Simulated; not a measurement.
The gallium ion Ga+, 30 electrons, occupied as [Ne] 3s2 3p5 3d10 4s2 4d1 (not the ground configuration). Method: scalar-relativistic Kohn-Sham, AM05, spin-polarised, spherical densities, point nucleus; open shells are filled with parallel spins first; computed with a radial shooting solver on a logarithmic mesh with Libxc functionals.

Local quantities along the radius. ELF = 1/(1 + alpha^2) is the electron localisation function; alpha = (tau - tau_W)/tau_unif compares the Pauli kinetic energy density with that of the uniform gas (summed over spins); 4 pi r^2 rho is in e/bohr. tau is taken from the large components.

r (bohr),ELF,alpha,4 pi r^2 rho
0.001623,1.000,0.01760,0.7213
0.002165,1.000,0.01770,1.222
0.00291,1.000,0.01827,2.078
0.003882,1.000,0.01941,3.428
0.005177,1.000,0.02135,5.545
0.00696,0.999,0.02463,8.838
0.009284,0.999,0.02992,13.42
0.01238,0.998,0.03898,19.42
0.01665,0.997,0.05630,26.60
0.0222,0.992,0.09075,33.24
0.02961,0.972,0.1692,37.41
0.03982,0.876,0.3767,37.21
0.0531,0.566,0.8765,33.29
0.0714,0.295,1.546,30.22
0.09523,0.383,1.269,33.45
0.127,0.683,0.6817,41.14
0.1708,0.801,0.4978,42.96
0.2278,0.628,0.7704,33.12
0.3038,0.249,1.735,22.58
0.4084,0.397,1.232,22.93
0.5447,0.711,0.6375,26.00
0.7265,0.724,0.6181,20.46
0.9768,0.492,1.015,10.46
1.303,0.223,1.865,4.428
1.738,0.243,1.766,2.170
2.336,0.357,1.342,1.118
3.116,0.117,2.750,0.5127
4.156,0.068,3.703,0.2794
5.587,0.060,3.969,0.1579
7.452,0.022,6.617,0.05307
9.939,0.003,19.41,0.007899
13.36,0.000,121.1,0.0003769

On this mesh the ELF has minima near r = 0.071, 0.35, 1.5 bohr, which separate the shells, and maxima near 0.17 (0.80), 0.63 (0.75), 2.3 (0.36).

Self-consistent cycle (total energy in hartree, residual of the potential): 1: -1934.563251, 4e+00; 2: -1936.479582, 2e+00; 3: -1937.000362, 4e-01; 4: -1937.007376, 3e-01; 5: -1937.014214, 2e-01; 6: -1937.020902, 5e-03; 7: -1937.020894, 9e-04; 8: -1937.020894, 5e-04; 9: -1937.020894, 2e-05; 10: -1937.020894, 9e-06; 11: -1937.020894, 5e-07; 12: -1937.020894, 2e-07; 13: -1937.020894, 6e-08; 14: -1937.020894, 2e-08; 15: -1937.020894, 8e-09; 16: -1937.020894, 1e-10.

Run time: the calculation behind this needed 0.2 s on one thread (processor not recorded).
